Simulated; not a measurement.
A set of 12 reactions (ligand exchange), with CCSD(T)/CBS values in kJ/mol:

```json
{"reaction": "`C#CC#[C][AlH2]` + `O[Si](O)(O)O` → `O[Si](O)(O)[O][AlH2]` + `C#CC#C`", "ΔE": "-92.7"}
{"reaction": "`[GaH2][SeH]` + `[OH][SbH2]` → `[GaH2][O][SbH2]` + H₂Se", "ΔE": "38.3"}
{"reaction": "`B[C](F)(Cl)[GeH3]` + `NC=O` → `O=C[NH][GeH3]` + `BC(F)Cl`", "ΔE": "-37.1"}
{"reaction": "`C=C[Si](O)(O)O` + `BO` → `BO[Si](O)(O)O` + `C=C`", "ΔE": "-99.4"}
{"reaction": "`C[O][SnH]([CH3])[NH2]` + H–F → `C[O][SnH]([NH2])[F]` + CH₄", "ΔE": "-79.5"}
{"reaction": "`[CH3][SnH2][CH2][AlH2]` + `CCN` → `CC[NH][AlH2]` + `[CH3][SnH2][CH3]`", "ΔE": "-83.6"}
{"reaction": "`B[Se]C` + `CCN` → `BNCC` + `C[SeH]`", "ΔE": "-55.1"}
{"reaction": "`[AlH2][SiH2][ZnH]` + CH₃NH₂ → `C[NH][ZnH]` + `[AlH2][SiH3]`", "ΔE": "23.8"}
{"reaction": "`[CH3][SnH2][CH2][AlH2]` + `[SiH3]S` → `[AlH2][S][SiH3]` + `[CH3][SnH2][CH3]`", "ΔE": "-111.4"}
{"reaction": "`BOC(=C)[SiH3]` + `O[Si](Cl)(Cl)Cl` → `[SiH3]O[Si](Cl)(Cl)Cl` + `BOC=C`", "ΔE": "-114.2"}
{"reaction": "`B[Si]1(O)CN1` + `N=CO` → `BN=CO` + `O[SiH]1CN1`", "ΔE": "-131.0"}
{"reaction": "`CC[SiH2]O[SiH3]` + `[OH][Sn][F]` → `[F][Sn][O][SiH3]` + `CC[SiH2]O`", "ΔE": "-5.7"}
```

Isolated molecules relaxed with PBE0-D4/def2-TZVP; ΔE leaves out vibrations. CCSD(T)/CBS adds triple-zeta CCSD(T) − MP2 to the extrapolated MP2 energy (def2 sets, frozen cores). This one scheme is used for every species. DFT in def2-TZVPP. B3LYP here is the variant with VWN-RPA as its local correlation; programs differ in this. def2 core potentials past Kr. For Ga, Ge, Sb, Se, Sn outer-core shells are correlated without core-valence functions, which leaves a few kJ/mol of doubt a bond. Scalar relativity is left out up to krypton. Each species was taken in one conformer, which may not be the lowest. Close contacts that the SMILES don't draw, and that count in the energies: Cl···B 2.11 Å in `B[C](F)(Cl)[GeH3]`; Cl···B 2.15 Å in `BC(F)Cl`.

Give the mean, mean absolute and largest difference (level minus CCSD(T)/CBS, kJ/mol) for: r2SCAN-D4, PBE0-D4, ωB97X-V, B2PLYP, PBE, PBE0, B3LYP, HF/def2-TZVPP, MP2/def2-TZVPP, CCSD/def2-TZVPP, HF/def2-QZVPP, MP2/def2-QZVPP, SCS-MP2/def2-QZVPP, CCSD/CBS(def2). (An estimate is asked.)

The program gave:
```json
{"level": "r2SCAN-D4", "mean": "-0.6", "mean absolute": "4.4", "largest": "-15.8"}
{"level": "PBE0-D4", "mean": "3.8", "mean absolute": "5.2", "largest": "13.4"}
{"level": "ωB97X-V", "mean": "-2.4", "mean absolute": "2.9", "largest": "-12.9"}
{"level": "B2PLYP", "mean": "-4.6", "mean absolute": "4.8", "largest": "-13.0"}
{"level": "PBE", "mean": "4.7", "mean absolute": "7.5", "largest": "16.5"}
{"level": "PBE0", "mean": "3.3", "mean absolute": "5.8", "largest": "13.2"}
{"level": "B3LYP", "mean": "-4.5", "mean absolute": "5.4", "largest": "-19.1"}
{"level": "HF/def2-TZVPP", "mean": "-10.9", "mean absolute": "11.0", "largest": "-29.9"}
{"level": "MP2/def2-TZVPP", "mean": "-2.0", "mean absolute": "3.8", "largest": "-8.6"}
{"level": "CCSD/def2-TZVPP", "mean": "-2.4", "mean absolute": "2.8", "largest": "-5.4"}
{"level": "HF/def2-QZVPP", "mean": "-12.0", "mean absolute": "12.0", "largest": "-32.2"}
{"level": "MP2/def2-QZVPP", "mean": "-1.9", "mean absolute": "2.8", "largest": "-8.2"}
{"level": "SCS-MP2/def2-QZVPP", "mean": "-4.5", "mean absolute": "4.5", "largest": "-10.1"}
{"level": "CCSD/CBS(def2)", "mean": "-1.5", "mean absolute": "1.8", "largest": "-5.1"}
```

The largest T1 diagnostic in the set is 0.018, for `[OH][Sn][F]` (customary mark 0.02).

CCSD(T)/CBS is a level of theory with its own doubt, and the functionals carry their triple-zeta basis error, so these figures describe this set and don't rank the functionals.

Wall times of runs on species here (2 to 15 atoms): PBE0-D4/def2-TZVPP single point (45 runs), 0.15 to 7 s each on 2 to 4 threads, plus one NVIDIA H100 GPU for 3 of the runs; r2SCAN-D4/def2-TZVPP single point (45 runs), 0.5 to 9.5 s each on 2 to 4 threads, plus one NVIDIA H100 GPU for 3 of the runs; MP2/def2-QZVPP single point (30 runs), 3.2 to 64 s each on 2 to 4 threads, plus one NVIDIA H100 GPU for 3 of the runs; CCSD(T)/def2-TZVPP single point (43 runs), 0.25 s to 10 min each on 2 to 4 threads, plus one NVIDIA H100 GPU for 6 of the runs; CCSD(T)/def2-QZVPP single point (12 runs), 0.75 s to 9.2 min each on 2 to 4 threads, plus one NVIDIA H100 GPU for 5 of the runs; PBE0-D4/def2-TZVP vibrational analysis (38 runs), 1.2 s to 6 min each on 2 to 4 threads. They ran on various AMD EPYC, Arm Neoverse and Intel Xeon processors (where recorded). Some hosts and some GPUs were shared, and the program was a development build.
